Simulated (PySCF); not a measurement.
Computed properties of CH₅AlF₂O₂Si, SMILES [CH2]([Al]([OH])[OH])[SiH](F)F

CH₅AlF₂O₂Si, SMILES [OH][Al]([OH])[CH2][SiH](F)F. Coordinates come from a B3LYP-D3(BJ)/def2-SVP optimisation. The structure was generated by enumeration; whether it is a known compound was not checked. One conformer was computed; it need not be the lowest. All values are computed for the isolated molecule unless a solvent is named; none is compared with measurement here.

**Structure.** All 30 harmonic modes at B3LYP-D3(BJ)/def2-SVP (PySCF) are real, so it is a minimum. In this conformer one fluorine bridges from silicon to aluminium, which the SMILES does not show: its Si–F bond is longer and weaker than the other (Mayer bond order 0.81 against 1.12 at r2SCAN/def2-TZVP).

**Vibrations.** The strongest infrared lines (harmonic, unscaled, degenerate partners summed) lie at 487 cm⁻¹ (298 km/mol, H 88 %, O 11 %), 287 cm⁻¹ (277 km/mol, H 57 %, O 22 %, Al 9 %), 977 cm⁻¹ (249 km/mol, Si 39 %, H 34 %, F 20 %). The softest mode is at 49 cm⁻¹ and the zero-point energy is 42.9 kcal/mol.

**Electronic structure.** r2SCAN/def2-TZVP (PySCF) places the frontier levels at -7.31 and -0.47 eV, a gap of 6.84 eV, and gives a dipole moment of 1.22 D and a mean polarisability of 62.7 bohr³. PBE/def2-TZVP (PySCF) at the same geometry gives -6.92 and -0.88 eV, so its gap is 0.80 eV narrower. An orbital gap is neither the optical nor the fundamental gap.

**Excitations.** TDDFT-CAM-B3LYP/def2-SVPD (PySCF) has S1 at 7.26 eV (171 nm, f = 0.015, weak); the most intense of the 10 singlets computed lies at 7.78 eV (f = 0.20). T1 (TDA) is at 6.63 eV. TDDFT-PBE/def2-SVPD (PySCF) puts S1 at 6.10 eV. No vertical singlet excitation falls in the visible range (under 3.1 eV).

**NMR.** GIAO shifts at PBE0/pcSseg-1 (PySCF) (non-relativistic, atoms alike by connectivity averaged, except the two fluorines): ¹³C at -4.4 ppm against TMS; ¹H from 0.5 to 5.6 ppm against TMS; ²⁹Si at 25.2 ppm against TMS; ¹⁹F at -150.5 ppm (terminal) and -101.7 ppm (bridging) against CFCl3.
